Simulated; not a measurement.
Neutral meitnerium, configuration [Rn] 5f14 6d7 7s2 (a chosen configuration; the ground configuration is not known).

Calculated with a radial shooting solver on a logarithmic mesh with Libxc functionals: Dirac Kohn-Sham, PBE, spin-unpolarised, spherical densities, finite nucleus; open shells are shared between the two j in proportion to 2j + 1; Fermi nuclear charge, rms radius 6.02 fm (estimated from 0.836 A^(1/3) + 0.57 fm).

Energy parts (Ry):
part                        energy
total                  -87900.5474
kinetic                121786.7053
electron-nucleus      -240021.8452
Hartree                 31664.6318
exchange-correlation    -1330.0393

Orbitals (lengths in bohr, moments of r in powers of bohr):
| orbital | occ. | eigenvalue (Ry) | <1/r> | small-component weight |
|---|---|---|---|---|
| 1s1/2 | 2 | -13066.72 | 173.6 | 1.92e-01 |
| 2s1/2 | 2 | -2619.235 | 46.05 | 4.71e-02 |
| 2p1/2 | 2 | -2549.137 | 46.52 | 4.76e-02 |
| 2p3/2 | 4 | -1865.898 | 27.83 | 3.67e-02 |
| 3s1/2 | 2 | -695.8120 | 16.25 | 1.65e-02 |
| 3p1/2 | 2 | -661.6701 | 16.27 | 1.66e-02 |
| 3p3/2 | 4 | -497.5494 | 11.30 | 1.33e-02 |
| 3d3/2 | 4 | -443.8399 | 11.20 | 1.32e-02 |
| 3d5/2 | 6 | -414.8235 | 10.41 | 1.25e-02 |
| 4s1/2 | 2 | -195.1425 | 6.933 | 6.37e-03 |
| 4p1/2 | 2 | -178.5753 | 6.852 | 6.29e-03 |
| 4p3/2 | 4 | -132.3534 | 5.158 | 5.04e-03 |
| 4d3/2 | 4 | -106.4599 | 4.990 | 4.81e-03 |
| 4d5/2 | 6 | -98.77637 | 4.710 | 4.55e-03 |
| 4f5/2 | 6 | -64.73414 | 4.492 | 4.20e-03 |
| 4f7/2 | 8 | -62.50058 | 4.388 | 4.09e-03 |
| 5s1/2 | 2 | -48.79999 | 3.190 | 2.36e-03 |
| 5p1/2 | 2 | -41.52305 | 3.086 | 2.26e-03 |
| 5p3/2 | 4 | -28.61779 | 2.429 | 1.75e-03 |
| 5d3/2 | 4 | -17.99512 | 2.221 | 1.51e-03 |
| 5d5/2 | 6 | -16.13978 | 2.106 | 1.41e-03 |
| 6s1/2 | 2 | -8.16217 | 1.387 | 6.59e-04 |
| 6p1/2 | 2 | -5.67299 | 1.271 | 5.66e-04 |
| 5f5/2 | 6 | -3.82428 | 1.700 | 9.68e-04 |
| 5f7/2 | 8 | -3.46317 | 1.655 | 9.27e-04 |
| 6p3/2 | 4 | -3.21581 | 0.9842 | 3.77e-04 |
| 7s1/2 | 2 | -0.59757 | 0.4741 | 8.63e-05 |
| 6d3/2 | 2.8 | -0.53864 | 0.6912 | 1.86e-04 |
| 6d5/2 | 4.2 | -0.37637 | 0.6300 | 1.55e-04 |

The highest occupied level is 6d5/2 at -5.121 eV. Summed over all electrons, <r^2> = 82.44 bohr^2, which gives a Langevin (diamagnetic) susceptibility term of -65.3 x 10^-6 cm^3/mol. The electron density at the nucleus is 2.675e+07 e/bohr^3. The density falls to 0.001 e/bohr^3 at r = 4.55 bohr.

The run behind this took 0.28 s on one thread of Arm Neoverse N1. The host was shared with other jobs, which can slow a run.
